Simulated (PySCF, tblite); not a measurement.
Isomers of C3H12FNSi2, one GFN2-xTB conformer each. Single-point energies are computed at PBE0/pcSseg-1 (PySCF, gas phase, no added dispersion term), electronic only.

```
                    SMILES  GFN2-xTB relative energy (kJ/mol)
CN[Si@@H](F)[C@H](C)[SiH3]                                0.0
   CN[SiH2][C@H](F)C[SiH3]                              171.4
```

Conformers: `[CH3:1][NH:2][Si@@H:3]([F:4])[C@H:5]([CH3:6])[SiH3:7]` with C1–N2–Si3–F4 50°, N2–Si3–C5–C6 70°; `[CH3:1][NH:2][SiH2:3][C@H:4]([F:5])[CH2:6][SiH3:7]` with C1–N2–Si3–C4 -55°, N2–Si3–C4–F5 73°, Si3–C4–C6–Si7 176°.

**Question.** What does PBE0/pcSseg-1 give for the same structures?

**Answer.** 
```json
{"SMILES": "CN[Si@@H](F)[C@H](C)[SiH3]", "PBE0/pcSseg-1 E (Eh)": "-854.60107", "PBE0/pcSseg-1 (kJ/mol)": "0.0", "GFN2-xTB (kJ/mol)": "0.0", "point group": "C1"}
{"SMILES": "CN[SiH2][C@H](F)C[SiH3]", "PBE0/pcSseg-1 E (Eh)": "-854.51514", "PBE0/pcSseg-1 (kJ/mol)": "225.6", "GFN2-xTB (kJ/mol)": "171.4", "point group": "C1"}
```

Both levels put the same isomer lowest. As drawn, the lower has an Si–F bond, which the higher lacks.

**Question.** Which frontier levels, dipoles and rotational constants go with these structures?

**Answer.** 
```json
{"SMILES": "CN[Si@@H](F)[C@H](C)[SiH3]", "HOMO (eV, PBE0/pcSseg-1)": "-7.01", "LUMO (eV)": "0.65", "dipole (D)": "2.46", "A, B, C (MHz)": "2275, 1065, 1020"}
{"SMILES": "CN[SiH2][C@H](F)C[SiH3]", "HOMO (eV, PBE0/pcSseg-1)": "-6.81", "LUMO (eV)": "0.65", "dipole (D)": "2.02", "A, B, C (MHz)": "2849, 876.6, 827.6"}
```

**Question.** What happens when harmonic zero-point energies from GFN2-xTB frequencies are added?

**Answer.** 
```csv
SMILES,ZPE (kJ/mol),electronic (kJ/mol),with ZPE (kJ/mol)
CN[Si@@H](F)[C@H](C)[SiH3],377.0,0.0,0.0
CN[SiH2][C@H](F)C[SiH3],369.1,225.6,217.7
```

The zero-point energies span 7.9 kJ/mol. The order is unchanged.

Wall time of the runs with 19 atoms in the input: PBE0/pcSseg-1 NMR shielding in PySCF (2 runs), 32 to 38 s each. They ran on one thread of Arm Neoverse V1. The hosts were shared with other jobs, which can slow a run.
